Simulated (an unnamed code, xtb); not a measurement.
One start, two levels: Ru(O)4 (intended: SMILES [O]=[Ru](=[O])(=[O])=[O]), all coordinates scaled by 1.25.

```xyz
5

Ru    -0.0001     0.0003    -0.0004
O     -1.2047     0.4066    -1.5505
O      1.3835     1.4413     0.1675
O      0.9032    -1.7637    -0.3019
O     -1.0821    -0.0845     1.6855
```
Charge 0, spin multiplicity 1.

With GFN2-xTB (xtb) the first stationary point (minimum) lies 127.4 kcal/mol below the start; the intended bonds are there; point group Td.

What does PBE0/def2-TZVP with def2 ECPs, restricted as run in the unnamed code give from the same start?

The same connectivity: the first stationary point (minimum) lies 176.0 kcal/mol below the start; the intended bonds are there; point group Td.
Distances (Å): Ru1–O2 1.663, Ru1–O3 1.663, Ru1–O4 1.663, Ru1–O5 1.663; angles (°): O2–Ru1–O3 109.5, O2–Ru1–O4 109.5, O2–Ru1–O5 109.5, O3–Ru1–O4 109.5, O3–Ru1–O5 109.5, O4–Ru1–O5 109.5.  Bonds are judged by distance (1.2 times the sum of covalent radii, 1.32 for bridging hydrogen, 1.5 where pieces are held stiffly; atoms across a flat four-ring of two O, N, S or halogen bridges, and doubly bridged s-block atoms, are not joined).
